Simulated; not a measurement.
Reactions of `C=NBCCl`.

Gas-phase electronic energies from the program, PBE0-D4/def2-TZVP geometries. CCSD(T)/CBS adds triple-zeta CCSD(T) − MP2 to the extrapolated MP2 energy (def2 sets, frozen cores). This one scheme is used for every species, atoms too. Functionals use def2-TZVPP. B3LYP here is the variant with VWN-RPA as its local correlation; programs differ in this. No spin–orbit coupling; open shells (•) take unrestricted orbitals. Spin–orbit coupling would lower the free atoms: a little for B, C, Cl. Elements past krypton have def2 core potentials. For Se, Te outer-core shells are correlated without core-valence functions, so the limit isn't a true one: a few kJ/mol of doubt a bond, and 10 to 20 or more in all where bonds break to atoms. Scalar relativity is left out up to krypton. One conformer a species, not always the lowest. Close contacts that the SMILES don't draw, and that count in the energies: Cl···B 2.17 Å in `C[SiH2]BCCl`.

```json
{"reaction": "`C=NBCCl` + CH₄ → `C=NBC` + `CCl`", "CCSD/CBS(def2) (kJ/mol)": "10", "ωB97M-V (kJ/mol)": "10", "HF/CBS(def2) (kJ/mol)": "4", "B3LYP-D4 (kJ/mol)": "11", "CCSD(T)/CBS(def2) (kJ/mol)": "11"}
{"reaction": "`C=NBCCl` + `COC[SeH]` → `C=NB[SeH]` + `COCCCl`", "CCSD/CBS(def2) (kJ/mol)": "-62", "ωB97M-V (kJ/mol)": "-58", "HF/CBS(def2) (kJ/mol)": "-71", "B3LYP-D4 (kJ/mol)": "-55", "CCSD(T)/CBS(def2) (kJ/mol)": "-61"}
{"reaction": "`C=NBCCl` + H₂ → `C=NBC` + HCl", "CCSD/CBS(def2) (kJ/mol)": "-87", "ωB97M-V (kJ/mol)": "-83", "HF/CBS(def2) (kJ/mol)": "-100", "B3LYP-D4 (kJ/mol)": "-82", "CCSD(T)/CBS(def2) (kJ/mol)": "-83"}
{"reaction": "`C=NBCCl` + `B[SiH2]C` → `C[SiH2]BCCl` + `BN=C`", "CCSD/CBS(def2) (kJ/mol)": "-10", "ωB97M-V (kJ/mol)": "-19", "HF/CBS(def2) (kJ/mol)": "14", "B3LYP-D4 (kJ/mol)": "-16", "CCSD(T)/CBS(def2) (kJ/mol)": "-16"}
{"reaction": "`C=NBCCl` + H₂ → `BCCl` + `C=N`", "CCSD/CBS(def2) (kJ/mol)": "94", "ωB97M-V (kJ/mol)": "103", "HF/CBS(def2) (kJ/mol)": "64", "B3LYP-D4 (kJ/mol)": "113", "CCSD(T)/CBS(def2) (kJ/mol)": "102"}
{"reaction": "`C=NBCCl` + HCl → `ClBCCl` + `C=N`", "CCSD/CBS(def2) (kJ/mol)": "21", "ωB97M-V (kJ/mol)": "23", "HF/CBS(def2) (kJ/mol)": "11", "B3LYP-D4 (kJ/mol)": "33", "CCSD(T)/CBS(def2) (kJ/mol)": "21"}
{"reaction": "`C=NBCCl` + `[SiH3][TeH]` → `[SiH3][Te]CCl` + `BN=C`", "CCSD/CBS(def2) (kJ/mol)": "51", "ωB97M-V (kJ/mol)": "55", "HF/CBS(def2) (kJ/mol)": "63", "B3LYP-D4 (kJ/mol)": "50", "CCSD(T)/CBS(def2) (kJ/mol)": "48"}
{"reaction": "`C=NBCCl` + `C=C=C([SiH3])[SiH3]` → `C=NB[SiH3]` + `C=C=C([SiH3])CCl`", "CCSD/CBS(def2) (kJ/mol)": "63", "ωB97M-V (kJ/mol)": "64", "HF/CBS(def2) (kJ/mol)": "74", "B3LYP-D4 (kJ/mol)": "58", "CCSD(T)/CBS(def2) (kJ/mol)": "61"}
{"reaction": "`C=NBCCl` → B• + 2 C• + Cl• + 5 H• + N•", "CCSD/CBS(def2) (kJ/mol)": "3767", "ωB97M-V (kJ/mol)": "3874", "HF/CBS(def2) (kJ/mol)": "2793", "B3LYP-D4 (kJ/mol)": "3876", "CCSD(T)/CBS(def2) (kJ/mol)": "3834"}
{"reaction": "`C=NBCCl` + `CS[SiH3]` → `BCCl` + `C=NCS[SiH3]`", "CCSD/CBS(def2) (kJ/mol)": "167", "ωB97M-V (kJ/mol)": "170", "HF/CBS(def2) (kJ/mol)": "158", "B3LYP-D4 (kJ/mol)": "177", "CCSD(T)/CBS(def2) (kJ/mol)": "168"}
```

Largest T1 diagnostic: 0.017, for `C=NB[SiH3]`.

Wall times of runs on species here (2 to 13 atoms): PBE0-D4/def2-TZVPP single point (22 runs), 0.05 to 5.5 s each on 2 to 4 threads, plus one NVIDIA H100 GPU for one of the runs; B3LYP-D4/def2-TZVPP single point (22 runs), 0.1 to 9 s each on 2 to 4 threads, plus one NVIDIA H100 GPU for one of the runs; B97M-V/def2-TZVPP single point (17 runs), 0.15 to 13 s each on 2 to 4 threads; PBE0-D4/def2-TZVP relaxation (22 runs), 0.15 s to 1.7 min each on 2 to 4 threads, plus one NVIDIA H100 GPU for one of the runs; CCSD(T)/def2-TZVPP single point (22 runs), 0.1 s to 3.7 min each on 2 to 4 threads, plus one NVIDIA H100 GPU for one of the runs; PBE0-D4/def2-TZVP vibrational analysis (17 runs), 0.15 s to 3.7 min each on 2 to 4 threads. They ran on various AMD EPYC, Arm Neoverse and Intel Xeon processors (where recorded). Some hosts and some GPUs were shared with other jobs. The program was a development build.
